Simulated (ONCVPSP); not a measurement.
**protactinium (Pa), ONCV: configuration errors across variants**

* Element: Pa (Z = 91)
* Generator: ONCVPSP 4.0.1
* Type: optimised norm-conserving Vanderbilt (ONCV)
* Functional: PBE
* Relativity: scalar-relativistic
* Frozen core: [Xe] 4f14 5d10
* Valence charge: 13
* Reference configuration: 5f2 6s2 6p6 6d1 7s1.5 (charge +0.5)
* Partial waves: 6s+7s: rc 2.10 bohr, ncon 5, nbas 8, qcut 4.5 1/bohr, 2 projectors; 6p: rc 1.90 bohr, ncon 5, nbas 8, qcut 3.5 1/bohr, 2 projectors, debl 2.3 Ha; 6d: rc 4.00 bohr, ncon 4, nbas 8, qcut 4.4 1/bohr, 2 projectors, debl 2.1 Ha; 5f: rc 1.70 bohr, ncon 4, nbas 9, qcut 9.6 1/bohr, 3 projectors, debl 1.2 Ha
* Local potential: polynomial inside 1.50 bohr (lpopt 2, dvloc0 6 Ha)
* Core correction: Teter function, fcfact 2.25, rcfact 1.4

All-electron excitation energies from the reference (eV): (1) 5f2 6s2 6p6 6d1 7s2 -2.674; (2) 5f2 6s2 6p6 6d1 7s1 3.915; (3) 5f2 6s2 6p6 6d1 7s0 15.740; (4) 5f2 6s2 6p6 6d1.5 7s1.5 -1.760.

4 further variants failed, have other tests or too few solved ones, and are left out.

A true bound ghost makes a file unfit for plane-wave use even where its test errors are small: the radial tests pick states by their node count and pass the ghost by.

Errors AE − PS in meV (a dash: test not solved or not reliable):

| change | (1) | (2) | (3) | (4) | bound ghosts | GHOST(+) flags above zero |
| --- | --- | --- | --- | --- | --- | --- |
| base | +1.5 | -2.1 | -8.2 | -0.5 | none | s |
| p: rc 1.66 | +1.5 | -2.1 | -8.2 | -0.5 | none | s, p |
| s: nbas 10 | +1.4 | -2.1 | -9.0 | -0.7 | s | s |
| s: nproj 3 | +1.5 | -2.1 | -8.2 | -0.5 | none | s |
| local potential polynomial inside 1.45 bohr (lpopt 5, dvloc0 6 Ha) | +1.5 | -2.1 | -8.2 | -0.5 | none | s |
| d: qcut 4.6 | +1.5 | -2.1 | -8.1 | -0.5 | none | s |
| core correction Teter function, fcfact 2.7, rcfact 1.4 | +1.5 | -2.1 | -8.4 | -0.5 | none | s |
| core correction Teter function, fcfact 3.25, rcfact 1.5 | +1.4 | -2.3 | -11 | -0.7 | none | s |

Q: Give the same row for: d: debl 2.3.

A: +1.5, -2.1, -8.1, -0.4; bound ghosts: none; GHOST(+) flags above zero: s.

Cost: 9 timed runs behind this took 11 s of wall time each, on one thread (processor not recorded).
